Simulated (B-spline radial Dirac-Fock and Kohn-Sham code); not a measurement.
## Electron momentum distribution of Cf²⁺: Compton profiles

System: Cf²⁺, configuration [Rn] 5f10.

These are calculated numbers from a radial finite-basis atomic code; the model is the impulse approximation on Dirac-Fock orbitals of the configuration average with a finite nucleus. pz is in atomic units of momentum; subshell profiles are per electron, for a selection of subshells; open shells are spread over both j values by their weights.

| pz | J total | J 2p1/2 | J 5p1/2 | J 5d3/2 | J 6p3/2 |
| --- | --- | --- | --- | --- | --- |
| 0 | 9.920 | 0.0115 | 0.136 | 0.126 | 0.408 |
| 0.2 | 9.860 | 0.0115 | 0.136 | 0.126 | 0.407 |
| 0.3 | 9.779 | 0.0115 | 0.136 | 0.126 | 0.404 |
| 0.4 | 9.655 | 0.0115 | 0.136 | 0.126 | 0.397 |
| 0.5 | 9.487 | 0.0115 | 0.136 | 0.126 | 0.383 |
| 0.6 | 9.273 | 0.0115 | 0.136 | 0.126 | 0.362 |
| 0.8 | 8.735 | 0.0115 | 0.135 | 0.126 | 0.301 |
| 1 | 8.123 | 0.0115 | 0.134 | 0.126 | 0.227 |
| 1.2 | 7.525 | 0.0115 | 0.132 | 0.125 | 0.156 |
| 1.4 | 6.998 | 0.0115 | 0.128 | 0.124 | 0.0986 |
| 1.6 | 6.557 | 0.0115 | 0.124 | 0.122 | 0.0595 |
| 1.8 | 6.189 | 0.0115 | 0.119 | 0.120 | 0.0361 |
| 2 | 5.868 | 0.0115 | 0.112 | 0.116 | 0.0241 |
| 2.5 | 5.149 | 0.0115 | 0.0926 | 0.102 | 0.0173 |
| 3 | 4.453 | 0.0115 | 0.0704 | 0.0833 | 0.0167 |
| 4 | 3.261 | 0.0115 | 0.0333 | 0.0447 | 0.00899 |
| 5 | 2.525 | 0.0115 | 0.0153 | 0.0192 | 0.00314 |
| 7 | 1.834 | 0.0115 | 0.0106 | 0.00571 | 0.00171 |
| 10 | 1.185 | 0.0114 | 0.00556 | 0.00463 | 0.000667 |
| 15 | 0.5955 | 0.0110 | 0.00111 | 0.000870 | 0.000185 |
| 20 | 0.3432 | 0.0103 | 0.000931 | 0.000400 | 0.000113 |
| 30 | 0.1403 | 0.00791 | 0.000148 | 0.000258 | 1.47e-05 |
| 40 | 0.06849 | 0.00536 | 6.33e-05 | 8.72e-05 | 1.24e-05 |
| 60 | 0.02282 | 0.00208 | 4.31e-05 | 8.80e-06 | 4.83e-06 |
| 100 | 0.005620 | 0.000338 | 7.51e-06 | < 1e-6 | < 1e-6 |

J(0) = 9.920. The 6p3/2 subshell gives the largest part, 16 %.

Mean momentum ⟨p⟩ by subshell (a.u.): 1s1/2 127, 2s1/2 44.8, 2p1/2 57.8, 2p3/2 44.5, 3s1/2 21.9, 3p1/2 26.1, 3p3/2 22.1, 3d3/2 26.5, 3d5/2 25.4, 4s1/2 11.8, 4p1/2 13.3, 4p3/2 11.7, 4d3/2 13.2, 4d5/2 12.7, 4f5/2 14.0, 4f7/2 13.8, 5s1/2 6.04, 5p1/2 6.51, 5p3/2 5.73, 5d3/2 5.87, 5d5/2 5.64, 5f5/2 4.51, 5f7/2 4.36, 6s1/2 2.50, 6p1/2 2.54, 6p3/2 2.08.
